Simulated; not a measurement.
**Molecular dynamics of C4H10OSi**

Input file:

```yaml
crystal:
  periodic: [false, false, false]
  atoms:
    - { symbol: C, position_ang: [0.011694, -1.913114, -0.950128] }
    - { symbol: C, position_ang: [-0.25885, -0.862851, 0.112071] }
    - { symbol: C, position_ang: [0.09945, 0.430895, 0.008219] }
    - { symbol: Si, position_ang: [0.994755, 1.169464, -1.468611] }
    - { symbol: O, position_ang: [-0.134548, 1.43461, 0.979115] }
    - { symbol: C, position_ang: [-0.833411, 0.9382, 2.159861] }
    - { symbol: H, position_ang: [0.532997, -1.489115, -1.817072] }
    - { symbol: H, position_ang: [0.631516, -2.730054, -0.548792] }
    - { symbol: H, position_ang: [-0.927012, -2.364759, -1.307078] }
    - { symbol: H, position_ang: [-0.779674, -1.234897, 0.997877] }
    - { symbol: H, position_ang: [0.214994, 0.992952, -2.670861] }
    - { symbol: H, position_ang: [2.277165, 0.531569, -1.650464] }
    - { symbol: H, position_ang: [1.194454, 2.578616, -1.235028] }
    - { symbol: H, position_ang: [-0.953397, 1.80774, 2.828095] }
    - { symbol: H, position_ang: [-0.258746, 0.155236, 2.69092] }
    - { symbol: H, position_ang: [-1.834186, 0.533009, 1.915976] }
magnetization:
  spin_polarized: true
basis:
  gaussian: { orbitals: STO-3G }
hamiltonian:
  xc: pbe0
md:
  timestep: 0.5
  n_steps: 121
  ensemble: nvt_nose_hoover
  temperature: 500.0
  initial_velocities: maxwell_boltzmann
  seed: 336870
  nose_hoover: { tau: 300.0, chain_length: 1 }
```

Launched with:

```bash
$ dft run input.yaml --threads 1 --pin off --max-ram 2048MiB --backend cpu --events-out ev --progress --plain --runs-dir out
```

It starts from a relaxed structure.

Output, in part (one step line in 3, the closing report, with atoms numbered from 0):

```
md step     0: t =     0.00 fs  T =   500.0 K  F+E_penalty+E_count = -14054.31895358 eV  E_kin = 0.904820 eV  conserved = -14053.41413359 eV  (27 SCF iters)
md step     3: t =     1.50 fs  T =   421.0 K  F+E_penalty+E_count = -14054.17364992 eV  E_kin = 0.761868 eV  conserved = -14053.41178263 eV  (32 SCF iters)
md step     6: t =     3.00 fs  T =   320.9 K  F+E_penalty+E_count = -14053.99101258 eV  E_kin = 0.580693 eV  conserved = -14053.41032576 eV  (26 SCF iters)
md step     9: t =     4.50 fs  T =   297.2 K  F+E_penalty+E_count = -14053.95003662 eV  E_kin = 0.537850 eV  conserved = -14053.41220714 eV  (32 SCF iters)
md step    12: t =     6.00 fs  T =   244.2 K  F+E_penalty+E_count = -14053.85383591 eV  E_kin = 0.441899 eV  conserved = -14053.41198088 eV  (32 SCF iters)
md step    15: t =     7.50 fs  T =   186.2 K  F+E_penalty+E_count = -14053.74664216 eV  E_kin = 0.336879 eV  conserved = -14053.40983379 eV  (24 SCF iters)
md step    18: t =     9.00 fs  T =   234.9 K  F+E_penalty+E_count = -14053.83711329 eV  E_kin = 0.425051 eV  conserved = -14053.41217098 eV  (25 SCF iters)
md step    21: t =    10.50 fs  T =   267.7 K  F+E_penalty+E_count = -14053.89645166 eV  E_kin = 0.484491 eV  conserved = -14053.41212946 eV  (32 SCF iters)
md step    24: t =    12.00 fs  T =   269.3 K  F+E_penalty+E_count = -14053.89792714 eV  E_kin = 0.487268 eV  conserved = -14053.41090213 eV  (26 SCF iters)
md step    27: t =    13.50 fs  T =   307.5 K  F+E_penalty+E_count = -14053.96821123 eV  E_kin = 0.556440 eV  conserved = -14053.41210568 eV  (32 SCF iters)
md step    30: t =    15.00 fs  T =   312.0 K  F+E_penalty+E_count = -14053.97686208 eV  E_kin = 0.564641 eV  conserved = -14053.41266712 eV  (32 SCF iters)
md step    33: t =    16.50 fs  T =   258.0 K  F+E_penalty+E_count = -14053.87702326 eV  E_kin = 0.466898 eV  conserved = -14053.41068189 eV  (31 SCF iters)
md step    36: t =    18.00 fs  T =   256.3 K  F+E_penalty+E_count = -14053.87512924 eV  E_kin = 0.463873 eV  conserved = -14053.41192072 eV  (31 SCF iters)
md step    39: t =    19.50 fs  T =   239.1 K  F+E_penalty+E_count = -14053.84485065 eV  E_kin = 0.432724 eV  conserved = -14053.41291244 eV  (31 SCF iters)
md step    42: t =    21.00 fs  T =   152.6 K  F+E_penalty+E_count = -14053.68560754 eV  E_kin = 0.276201 eV  conserved = -14053.41029494 eV  (25 SCF iters)
md step    45: t =    22.50 fs  T =   147.9 K  F+E_penalty+E_count = -14053.67725906 eV  E_kin = 0.267612 eV  conserved = -14053.41061736 eV  (24 SCF iters)
md step    48: t =    24.00 fs  T =   209.4 K  F+E_penalty+E_count = -14053.79064295 eV  E_kin = 0.378976 eV  conserved = -14053.41275382 eV  (25 SCF iters)
md step    51: t =    25.50 fs  T =   210.7 K  F+E_penalty+E_count = -14053.79148122 eV  E_kin = 0.381209 eV  conserved = -14053.41150997 eV  (25 SCF iters)
md step    54: t =    27.00 fs  T =   224.6 K  F+E_penalty+E_count = -14053.81572989 eV  E_kin = 0.406468 eV  conserved = -14053.41065890 eV  (25 SCF iters)
md step    57: t =    28.50 fs  T =   290.5 K  F+E_penalty+E_count = -14053.93731211 eV  E_kin = 0.525770 eV  conserved = -14053.41314724 eV  (31 SCF iters)
md step    60: t =    30.00 fs  T =   269.3 K  F+E_penalty+E_count = -14053.89751460 eV  E_kin = 0.487283 eV  conserved = -14053.41207930 eV  (25 SCF iters)
md step    63: t =    31.50 fs  T =   208.5 K  F+E_penalty+E_count = -14053.78613884 eV  E_kin = 0.377304 eV  conserved = -14053.41089145 eV  (26 SCF iters)
md step    66: t =    33.00 fs  T =   184.6 K  F+E_penalty+E_count = -14053.74363245 eV  E_kin = 0.334049 eV  conserved = -14053.41182300 eV  (26 SCF iters)
md step    69: t =    34.50 fs  T =   153.9 K  F+E_penalty+E_count = -14053.68740428 eV  E_kin = 0.278487 eV  conserved = -14053.41132545 eV  (26 SCF iters)
md step    72: t =    36.00 fs  T =   153.7 K  F+E_penalty+E_count = -14053.68572423 eV  E_kin = 0.278071 eV  conserved = -14053.41021712 eV  (25 SCF iters)
md step    75: t =    37.50 fs  T =   235.2 K  F+E_penalty+E_count = -14053.83533904 eV  E_kin = 0.425691 eV  conserved = -14053.41242689 eV  (31 SCF iters)
md step    78: t =    39.00 fs  T =   275.7 K  F+E_penalty+E_count = -14053.90787560 eV  E_kin = 0.498860 eV  conserved = -14053.41209929 eV  (31 SCF iters)
md step    81: t =    40.50 fs  T =   283.4 K  F+E_penalty+E_count = -14053.92027696 eV  E_kin = 0.512940 eV  conserved = -14053.41075537 eV  (31 SCF iters)
md step    84: t =    42.00 fs  T =   332.4 K  F+E_penalty+E_count = -14054.01019448 eV  E_kin = 0.601551 eV  conserved = -14053.41244389 eV  (32 SCF iters)
md step    87: t =    43.50 fs  T =   325.5 K  F+E_penalty+E_count = -14053.99768265 eV  E_kin = 0.588988 eV  conserved = -14053.41292640 eV  (31 SCF iters)
md step    90: t =    45.00 fs  T =   241.7 K  F+E_penalty+E_count = -14053.84322133 eV  E_kin = 0.437385 eV  conserved = -14053.41043894 eV  (32 SCF iters)
md step    93: t =    46.50 fs  T =   228.5 K  F+E_penalty+E_count = -14053.81967465 eV  E_kin = 0.413419 eV  conserved = -14053.41116623 eV  (25 SCF iters)
md step    96: t =    48.00 fs  T =   247.9 K  F+E_penalty+E_count = -14053.85612573 eV  E_kin = 0.448536 eV  conserved = -14053.41284026 eV  (26 SCF iters)
md step    99: t =    49.50 fs  T =   204.7 K  F+E_penalty+E_count = -14053.77581884 eV  E_kin = 0.370459 eV  conserved = -14053.41094178 eV  (25 SCF iters)
md step   102: t =    51.00 fs  T =   203.9 K  F+E_penalty+E_count = -14053.77394282 eV  E_kin = 0.368962 eV  conserved = -14053.41085947 eV  (25 SCF iters)
md step   105: t =    52.50 fs  T =   253.9 K  F+E_penalty+E_count = -14053.86573495 eV  E_kin = 0.459468 eV  conserved = -14053.41250285 eV  (31 SCF iters)
md step   108: t =    54.00 fs  T =   260.6 K  F+E_penalty+E_count = -14053.87636380 eV  E_kin = 0.471527 eV  conserved = -14053.41148948 eV  (31 SCF iters)
md step   111: t =    55.50 fs  T =   278.7 K  F+E_penalty+E_count = -14053.90827582 eV  E_kin = 0.504269 eV  conserved = -14053.41109605 eV  (26 SCF iters)
md step   114: t =    57.00 fs  T =   323.6 K  F+E_penalty+E_count = -14053.99089236 eV  E_kin = 0.585586 eV  conserved = -14053.41290681 eV  (31 SCF iters)
md step   117: t =    58.50 fs  T =   295.2 K  F+E_penalty+E_count = -14053.93771874 eV  E_kin = 0.534209 eV  conserved = -14053.41165066 eV  (31 SCF iters)
md step   120: t =    60.00 fs  T =   260.8 K  F+E_penalty+E_count = -14053.87402045 eV  E_kin = 0.471878 eV  conserved = -14053.41076355 eV  (24 SCF iters)
md step   121: t =    60.50 fs  T =   263.2 K  F+E_penalty+E_count = -14053.87885799 eV  E_kin = 0.476350 eV  conserved = -14053.41128412 eV  (28 SCF iters)
Total energy: -14053.87887981 eV, -516.4705227719 hartree
Atom 0 at     0.017386    -1.906239    -0.997981 Å, force     0.264193    -0.401829     1.942682 eV/Å
Atom 1 at    -0.206623    -0.848437     0.131568 Å, force    -0.050360    -1.670103    -0.680477 eV/Å
Atom 2 at     0.091461     0.447853     0.028375 Å, force     0.784609     0.280627    -0.983180 eV/Å
Atom 3 at     0.961359     1.174655    -1.508059 Å, force    -0.379402    -0.562965     0.157355 eV/Å
Atom 4 at     0.001717     1.366824     1.075420 Å, force    -1.419707     0.555419     0.592017 eV/Å
Atom 5 at    -0.947862     0.968359     2.145973 Å, force     1.458516     2.746263     1.279636 eV/Å
Atom 6 at     0.794540    -1.693161    -1.747288 Å, force    -0.258465     0.467221     0.173447 eV/Å
Atom 7 at     0.295841    -2.886954    -0.536416 Å, force    -0.092634     0.730773    -0.146004 eV/Å
Atom 8 at    -0.935879    -2.088213    -1.471023 Å, force    -0.658183    -0.105669    -0.843290 eV/Å
Atom 9 at    -0.696144    -1.239373     1.046798 Å, force     0.369946     0.078085    -0.531637 eV/Å
Atom 10 at     0.420939     0.623814    -2.743493 Å, force     0.055498     0.068540     0.378208 eV/Å
Atom 11 at     2.328208     0.773810    -1.379156 Å, force     0.426657    -0.018198    -0.168121 eV/Å
Atom 12 at     0.907232     2.606615    -1.617899 Å, force    -0.133188     0.160388     0.253978 eV/Å
Atom 13 at    -1.226514     1.957554     2.653046 Å, force     0.144223    -1.267808    -0.812602 eV/Å
Atom 14 at    -0.401867     0.416566     2.914853 Å, force     0.240566    -0.611136     0.340706 eV/Å
Atom 15 at    -1.851754     0.425786     1.917923 Å, force    -0.752269    -0.449608    -0.952716 eV/Å
Dipole moment:    -0.160539    -0.075134     0.061240 e Å
```

All steps were run. The conserved energy stayed within 0.27 meV per atom of its start (net change 0.18 meV per atom), so the integration is sound. The mean temperature of the second half is 50 % below the set value. A run of 0.06 ps of so small a system gives no equilibrium averages. Limits of this set-up: minimal basis.

The same pairs are bonded in the first frame and the last. Pairs count as bonded within 1.25 times the sum of covalent radii (0.12 Å more for H–H).

Last frame:

```xyz
16
Properties=species:S:1:pos:R:3
C 0.017 -1.906 -0.998
C -0.207 -0.848 0.132
C 0.091 0.448 0.028
Si 0.961 1.175 -1.508
O 0.002 1.367 1.075
C -0.948 0.968 2.146
H 0.794 -1.693 -1.747
H 0.296 -2.887 -0.536
H -0.936 -2.088 -1.471
H -0.696 -1.239 1.047
H 0.421 0.624 -2.744
H 2.328 0.774 -1.379
H 0.907 2.607 -1.618
H -1.226 1.958 2.653
H -0.402 0.417 2.915
H -1.852 0.426 1.918
```

Run time: 10 min on 1 CPU thread of a shared host.
